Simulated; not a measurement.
These are B3LYP/aug-cc-pVTZ // B3LYP-D3(BJ)/def2-TZVPD in values and carry that method's errors.

Input:
```yaml
crystal:
  periodic: [false, false, false]
  atoms:
    - { symbol: C, position_ang: [-1.211435, -0.078857, 0.159337] }
    - { symbol: B, position_ang: [0.207685, -0.556063, -0.357701] }
    - { symbol: C, position_ang: [1.553745, -0.018081, 0.052403] }
    - { symbol: O, position_ang: [2.730763, -0.317344, -0.288872] }
    - { symbol: H, position_ang: [-1.853514, 0.296388, -0.647511] }
    - { symbol: H, position_ang: [-1.77887, -0.882352, 0.645593] }
    - { symbol: H, position_ang: [-1.110714, 0.737875, 0.89801] }
    - { symbol: H, position_ang: [1.462345, 0.818435, 0.818332] }
basis:
  gaussian: { orbitals: aug-cc-pVTZ }
hamiltonian:
  xc: b3lyp
total_charge: -1
magnetization:
  spin_polarized: true
  initial_magnetization: 2
```

Output:

```
WARN dft: RAYON_NUM_THREADS=2 ignored (pool sized by the plan → 2); use --threads N
Functional definition: B3LYP
1104 factors; their error is unknown
mean field evaluation 1: about -4857.8792 eV, gradient 3.2e1 eV
mean field evaluation 2: about -4850.8177 eV, gradient 4.4e1 eV
mean field evaluation 4: about -4862.8575 eV, gradient 4.6e0 eV
mean field evaluation 8: about -4862.9485 eV, gradient 1.4e-1 eV
mean field evaluation 16: about -4862.9290 eV, gradient 1.9e-4 eV
mean field -4862.92895506 eV, -178.7093428869 hartree, gradient 3.6e-5 eV, S^2 2.008389; 0 other end points of the search recorded, 0 dependent functions left out
reference -4862.92921867 eV, -178.7093525744 hartree; 16, 14 occupied and 260, 262 virtual orbitals, 1104 factors
Total energy: -4862.92921867 eV, -178.7093525744 hartree
```
